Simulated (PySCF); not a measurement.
Predicted microwave data (PBE0/pcSseg-1 in PySCF (dipole) on a GFN2-xTB geometry, gas phase) for one isomer of C8H8:

```
Rotational constants : A = 10292, B = 819.2, C = 766.0 MHz
Dipole components    : |μa| = 4.14 D, |μb| = 0.52 D, |μc| = 0.00 D
Inertial defect      : -6.26 u·Å²
κ                    : -0.99
```

Question: Which candidate fits, each taken in the one conformer that was computed?
A. `CC#CC1C=CC=C1`
B. `[CH:1]#[C:2]/[C:3]([CH:4]=[CH2:5])=[CH:6]\[CH:7]=[CH2:8]` with C2–C3–C4–C5 0°, C3–C6–C7–C8 180°
C. `[CH:1]#[C:2]/[CH:3]=[C:4]1[CH:5]=[C:6]\1[CH2:7][CH3:8]` with C5–C6–C7–C8 0°
D. `[CH:1]#[C:2][C@@H:3]1[C:4](=[CH2:5])[C@H:6]1[CH:7]=[CH2:8]` with C4–C6–C7–C8 -149°
E. `[CH:1]#[C:2][C@@H:3]1[CH2:4][CH2:5][C@H:6]1[C:7]#[CH:8]` with C2–C3–C4–C5 -130°, C3–C4–C5–C6 12°, C4–C5–C6–C7 -130°, C2–C3–C6–C5 131°

Answer: C. It is C#C/C=C1C=C\1CC, a near-prolate asymmetric top, point group Cs. The candidates at the same level (rigid rotor, commonest isotopes):

```json
{"SMILES": "C#C/C(C=C)=C\\C=C", "A (MHz)": "3688", "B (MHz)": "1297", "C (MHz)": "959.8", "μa (D)": "0.33", "μb (D)": "0.16", "μc (D)": "0.00", "Δ (u·Å²)": "0.00", "point group": "Cs", "rotor": "asymmetric top"}
{"SMILES": "C#C/C=C1C=C\\1CC", "A (MHz)": "10292", "B (MHz)": "819.2", "C (MHz)": "766.0", "μa (D)": "4.14", "μb (D)": "0.52", "μc (D)": "0.00", "Δ (u·Å²)": "-6.26", "point group": "Cs", "rotor": "near-prolate asymmetric top"}
{"SMILES": "CC#CC1C=CC=C1", "A (MHz)": "5814", "B (MHz)": "1108", "C (MHz)": "1032", "μa (D)": "0.44", "μb (D)": "0.02", "μc (D)": "0.04", "Δ (u·Å²)": "-53.25", "point group": "–", "rotor": "near-prolate asymmetric top"}
{"SMILES": "C#C[C@@H]1C(=C)[C@H]1C=C", "A (MHz)": "3014", "B (MHz)": "1436", "C (MHz)": "1045", "μa (D)": "0.50", "μb (D)": "0.40", "μc (D)": "0.04", "Δ (u·Å²)": "-35.90", "point group": "C1", "rotor": "asymmetric top"}
{"SMILES": "C#C[C@@H]1CC[C@H]1C#C", "A (MHz)": "3252", "B (MHz)": "1563", "C (MHz)": "1154", "μa (D)": "0.00", "μb (D)": "0.89", "μc (D)": "0.00", "Δ (u·Å²)": "-40.82", "point group": "C2", "rotor": "asymmetric top"}
```

`C#C[C@@H]1CC[C@H]1C#C` has B 91 % too high; `C#C/C(C=C)=C\C=C` has A 64 % too low; `CC#CC1C=CC=C1` has A 44 % too low; `C#C[C@@H]1C(=C)[C@H]1C=C` has B 75 % too high. In the right answer the mirror of this Cs structure is the ab plane, so μc vanishes by symmetry (the 0.01 D computed is a residue). No structure here is proved a minimum.

Run times: 5 timed runs behind this (PBE0/pcSseg-1 NMR shielding; inputs of 16 atoms) needed 17 to 40 s of wall time each (median 28 s), on one thread of Arm Neoverse N1 or Arm Neoverse V2 (where recorded). Some hosts were shared with other jobs.
